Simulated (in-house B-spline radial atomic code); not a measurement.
How numerical settings move a run on Cf3+, [Rn] 5f9. Computed with a B-spline radial code for spherical atoms: Dirac-Kohn-Sham LDA VWN5, spherical fractional occupations, Fermi nucleus of rms radius 5.84348 fm.

Command:
```bash
python run_scf.py task.json out
```
Settings of the sound reference run:
```
Z                98
electrons        95
configuration    [Rn] 5f9
hamiltonian      dirac
method           lda,vwn
spin_polarised   False
nucleus          fermi
rms_radius       5.843483
mass_number      251
atomic_mass      251.0796
speed_of_light   137.036
knot_spacing     0.22
spline_order     8
gauss_points     12
box_radius       16.22
max_iterations   70
damping          0.5
damped_steps     3
diis_vectors     10
tolerance        1e-08
start            Thomas-Fermi
```

Time taken, with all properties: 2.4 s on 1 thread of Arm Neoverse N1 (shared host).

It converges in 10 iterations to -33057.848777 hartree, with 5f7/2 at -32.0848 eV. The other runs change the listed settings, some to values that make no sense; their results aren't properties of the atom or ion. Radii are in bohr (the nuclear one in fm), a minus after a letter asks for a j subshell, and «unchanged» means within 1e-8 hartree. The run stops when the residual is below 10 × tolerance × max(1, Z/10), or a noise floor if that is larger, and the energy moves by less than 1e-8 × √|E| hartree; so very loose and very tight tolerances often act alike.

| changed settings | outcome |
| --- | --- |
| electrons = 96, configuration = [Xe] 4f14 5d10 5f9 6s2 6p7, max_iterations = 100 | stopped with error: shell 6p holds at most 6 electrons |
| knot_spacing = 0.15 | converged in 10 iterations, energy -9.49e-07 hartree from the reference, 5f7/2 level -7.5e-07 eV |
| knot_spacing = 1 | converged in 10 iterations, energy +6.95e+02 hartree from the reference, 5f7/2 level -4.2e+01 eV (the program warns: 5f7/2 reaches the box edge; 2s1/2 reaches the box edge) |
| knot_spacing = 0.55 | converged in 10 iterations, energy +6.12e+00 hartree from the reference, 5f7/2 level -2.2e-01 eV |
| spline_order = 10, box_radius = 0.65, first_knot = 0.00102, max_iterations = 100, damping = 0 | converged in 8 iterations, energy +1.95e+03 hartree from the reference, 5f7/2 level +1.8e+03 eV (the program warns: 5f7/2 has a positive eigenvalue: unbound, held by the box; 4d3/2 has a positive eigenvalue: unbound, held by the box) |
| knot_spacing = 0.3 | converged in 10 iterations, energy +2.38e-04 hartree from the reference |
| max_iterations = 5, damping = 0.2, tolerance = 1e-05, start = bare nucleus | not converged after 5 iterations, last residual 2.5e+00, last energy +7.61e+01 hartree from the reference |
| max_iterations = 12 | converged in 10 iterations, energy unchanged |
| knot_spacing = 0.75 | converged in 10 iterations, energy +4.13e+01 hartree from the reference, 5f7/2 level -8.4e-01 eV (the program warns: 3s1/2 reaches the box edge; 4s1/2 reaches the box edge) |
| damping = 0 | converged in 12 iterations, energy unchanged, 5f7/2 level -5.3e-05 eV |
| max_iterations = 5 | not converged after 5 iterations, last residual 3.3e-02, last energy +1.74e-02 hartree from the reference |
| knot_spacing = 1, spline_order = 7, max_iterations = 75 | converged in 10 iterations, energy +1.12e+03 hartree from the reference, 5f7/2 level -8.6e+01 eV (the program warns: 5f7/2 reaches the box edge; 2s1/2 reaches the box edge) |
| knot_spacing = 1.4 | converged in 9 iterations, energy +1.74e+03 hartree from the reference, 5f7/2 level -8.5e+01 eV (the program warns: 5f7/2 reaches the box edge; 2s1/2 reaches the box edge) |
| damping = 0.8 | converged in 12 iterations, energy unchanged, 5f7/2 level +9.9e-06 eV |
| max_iterations = 2 | not converged after 2 iterations, last residual 8.0e-01, last energy +1.36e+01 hartree from the reference |
| max_iterations = 8 | not converged after 8 iterations, last residual 4.2e-04, last energy +6.32e-06 hartree from the reference |
| max_iterations = 3 | not converged after 3 iterations, last residual 1.8e-01, last energy +8.07e-01 hartree from the reference |

What happens with knot_spacing = 0.1?

Converged in 10 iterations, energy -2.91e-07 hartree from the reference, 5f7/2 level -7.0e-07 eV.

What happens with damping = 0.95?

Converged in 12 iterations, energy unchanged, 5f7/2 level -3.1e-06 eV.

What happens with knot_spacing = 0.4?

Converged in 10 iterations, energy +4.59e-02 hartree from the reference, 5f7/2 level -3.0e-03 eV.

What happens with gauss_points = 4, box_radius = 0.97, max_iterations = 100, diis_vectors = 0, start = bare nucleus?

Converged in 21 iterations, energy +4.02e+02 hartree from the reference, 5f7/2 level +5.2e+02 eV (the program warns: 5f7/2 has a positive eigenvalue: unbound, held by the box; 5p1/2 has a positive eigenvalue: unbound, held by the box).
